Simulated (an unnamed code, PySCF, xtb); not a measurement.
Energy difference R1 → P1, each structure at its B3LYP-D3(BJ)/def2-TZVP stationary point, reached from a drawn start; harmonic modes at that level show minima.
R1, BFGeH6O (SMILES B[O][GeH3].F) (charge 0, multiplicity 1, Z-matrix in Å and degrees):
```
O
B 1 1.3515
H 2 1.1931 1 117.62
H 2 1.1978 3 122.29 1 -180.00
Ge 1 1.8327 2 127.15 3 180.00
H 5 1.5296 1 104.95 2 120.38
H 5 1.5296 6 113.00 1 -113.80
H 5 1.5328 6 113.35 7 -130.71
H 1 1.6759 2 122.51 3 -0.01
F 9 0.9458 1 168.32 2 -179.99
```
P1, BFGeH6O (SMILES BO.[F][GeH3]) (charge 0, multiplicity 1, Z-matrix in Å and degrees):
```
F
Ge 1 1.7640
H 2 1.5298 1 106.53
H 2 1.5324 3 113.54 1 116.48
H 2 1.5354 3 112.95 4 129.37
B 1 2.6511 2 105.45 3 43.49
O 6 1.3590 1 89.86 2 39.80
H 7 0.9629 6 113.40 1 92.42
H 6 1.1911 7 116.45 8 -179.25
H 6 1.1943 9 122.69 7 -176.32
```

| level | reaction energy (kcal/mol) | minus MP2/CBS(aug-cc-pVTZ, aug-cc-pVQZ) + ΔCCSD(T)/aug-cc-pVTZ |
|---|---|---|
| GFN1-xTB | -14.53 | -11.57 |
| HF/aug-cc-pVDZ | -6.34 | -3.39 |
| HF/aug-cc-pVQZ | -5.32 | -2.36 |
| SVWN5/def2-TZVPPD | 0.56 | 3.52 |
| PBE/def2-TZVPPD | -1.88 | 1.07 |
| PBE-D3(BJ)/def2-TZVPPD | -1.72 | 1.24 |
| PBE-D4/def2-TZVPPD | -1.77 | 1.18 |
| BLYP/def2-TZVPPD | -2.46 | 0.50 |
| BLYP-D3(BJ)/def2-TZVPPD | -2.02 | 0.94 |
| BLYP-D4/def2-TZVPPD | -2.19 | 0.76 |
| revPBE/def2-TZVPPD | -2.46 | 0.50 |
| revPBE-D3(BJ)/def2-TZVPPD | -2.02 | 0.94 |
| r2SCAN/def2-TZVPPD | -3.30 | -0.35 |
| r2SCAN-D3(BJ)/def2-TZVPPD | -3.27 | -0.32 |
| r2SCAN-D4/def2-TZVPPD | -3.29 | -0.33 |
| B97M-V/def2-TZVPPD | -4.78 | -1.83 |
| B3LYP-D3(BJ)/def2-TZVPPD | -2.13 | 0.83 |
| B3LYP-D4/def2-TZVPPD | -2.31 | 0.64 |
| PBE0/def2-TZVPPD | -1.99 | 0.97 |
| PBE0-D3(BJ)/def2-TZVPPD | -1.84 | 1.11 |
| PBE0-D4/def2-TZVPPD | -1.91 | 1.05 |
| BHLYP/def2-TZVPPD | -3.05 | -0.09 |
| BHLYP-D3(BJ)/def2-TZVPPD | -2.67 | 0.29 |
| BHLYP-D4/def2-TZVPPD | -2.85 | 0.11 |
| M06-2X/def2-TZVPPD | -3.55 | -0.59 |
| CAM-B3LYP/def2-TZVPPD | -2.44 | 0.51 |
| wB97X-V/def2-TZVPPD | -3.22 | -0.26 |
| wB97M-V/def2-TZVPPD | -3.12 | -0.17 |
| B2PLYP/def2-TZVPPD | -2.49 | 0.47 |
| B2PLYP-D3(BJ)/def2-TZVPPD | -2.29 | 0.67 |
| MP2/aug-cc-pVDZ | -3.12 | -0.16 |
| MP2/aug-cc-pVTZ | -2.06 | 0.89 |
| MP2/aug-cc-pVQZ | -2.25 | 0.70 |
| MP2/CBS(aug-cc-pVTZ, aug-cc-pVQZ) | -2.26 | 0.69 |
| SCS-MP2/aug-cc-pVDZ | -4.08 | -1.13 |
| SCS-MP2/aug-cc-pVQZ | -3.17 | -0.21 |
| CCSD/aug-cc-pVDZ | -4.26 | -1.30 |
| CCSD/aug-cc-pVTZ | -3.14 | -0.19 |
| CCSD(T)/aug-cc-pVDZ | -3.87 | -0.91 |
| MP2/CBS(aug-cc-pVTZ, aug-cc-pVQZ) + ΔCCSD(T)/aug-cc-pVTZ | -2.95 | 0.00 |

 The comparison column counts from a level with limits of its own.

P less R. No zero-point or thermal terms; no spin–orbit coupling. One arrangement of each flexible species, with no search for the lowest. No counterpoise correction.

Frozen-core correlation throughout. In cc and def2 sets filled d and f shells under p-block atoms count as core. CBS: X⁻³ extrapolation of the correlation energy, Hartree–Fock from the larger set.

Programs: unnamed code (Gaussian basis) for Hartree–Fock, density functionals and correlated methods; PySCF for M06-2X and the D3/D4 terms; xtb for the GFN methods. Each number belongs to the level named beside it.

The unnamed code is a quantum-chemistry and plane-wave program.
